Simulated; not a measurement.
Someone proposes this structure and relaxes it. TiI3, start shape: trigonal planar.

```xyz
4

Ti     0.0000     0.0000     0.0000
I      2.9713     0.0000     0.0000
I     -1.4856     2.5732     0.0000
I     -1.4856    -2.5732     0.0000
```
Charge 0, spin multiplicity 2.

**Question.** Describe the outcome of relaxing it with B3LYP (VWN5)-D3(BJ)/def2-TZVP with def2 ECPs, unrestricted.

**Answer.** After 5 energy evaluations the energy has fallen by 1.71 eV and the intended bonds are there, in a shape that is trigonal planar. The end point (D3h): minimum.

Final distances Ti1–I2 2.565 Å, Ti1–I3 2.565 Å, Ti1–I4 2.565 Å; angles at Ti1 120, 120, 120°.

At the end point <S²> = 0.76. Spin–orbit coupling is left out, which matters for heavy atoms. The multiplicity was held at 2; other spin states were not compared, and one may lie lower. Bonds are judged by distance (1.2 times the sum of covalent radii, 1.32 for bridging hydrogen, 1.5 where pieces are held stiffly; atoms across a flat four-ring of two O, N, S or halogen bridges, and doubly bridged s-block atoms, are not joined).
